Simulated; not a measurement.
Geometry optimisation, RKS B3LYP-D4/6-31G.

Input file:

```yaml
crystal:
  periodic: [false, false, false]
  atoms:
    - { symbol: "N", position_ang: [-0.86541, 1.5001, 0.34995] }
    - { symbol: C, position_ang: [0.09237, 0.71287, 0.59509] }
    - { symbol: Al, position_ang: [0.45138, -1.03121, -0.3649] }
    - { symbol: F, position_ang: [-0.56214, -1.50645, -1.57267] }
    - { symbol: H, position_ang: [-1.49856, 1.20358, -0.39997] }
    - { symbol: H, position_ang: [0.75041, 1.06026, 1.40158] }
    - { symbol: H, position_ang: [1.63195, -1.93916, -0.00908] }
basis:
  gaussian: { orbitals: "6-31G" }
hamiltonian:
  xc: b3lyp
  dispersion: d4
relax:
  f_tol: 0.015
  max_steps: 40
```

Launched with:

```bash
$ dft run input.yaml --threads 1 --pin off --max-ram 2048MiB --backend cpu --events-out ev --progress --plain --runs-dir out
```

Problem. Where does it end, and by what steps?

Solution. The run converged. Limits of this set-up: no polarisation functions. After 10 steps the energy has fallen by 0.177 eV; F4 moved furthest, 0.25 Å.

```
step  energy less start (eV)  largest force component (eV/Å)  accepted
   0                  0.0000                           1.733       yes
   1                 -0.1405                           0.818       yes
   2                 -0.1673                           0.188       yes
   3                 -0.1674                           0.188       yes
   4                 -0.1679                           0.205       yes
   5                 -0.1739                           0.080       yes
   6                 -0.1755                           0.037       yes
   7                 -0.1755                           0.033       yes
   8                 -0.1771                           0.021       yes
   9                 -0.1773                           0.024       yes
  10                 -0.1773                           0.014       yes
```

```xyz
7
Properties=species:S:1:pos:R:3
N -0.912 1.461 0.294
C 0.103 0.723 0.615
Al 0.529 -1.001 -0.282
F -0.649 -1.284 -1.500
H -1.480 1.067 -0.477
H 0.726 1.110 1.426
H 1.683 -2.077 -0.077
```

Whether the end is a true minimum wasn't checked by a vibrational analysis.

Run time: 41 s on 1 thread of Arm Neoverse N1, with other jobs on the host, peak memory 0.14 GiB.
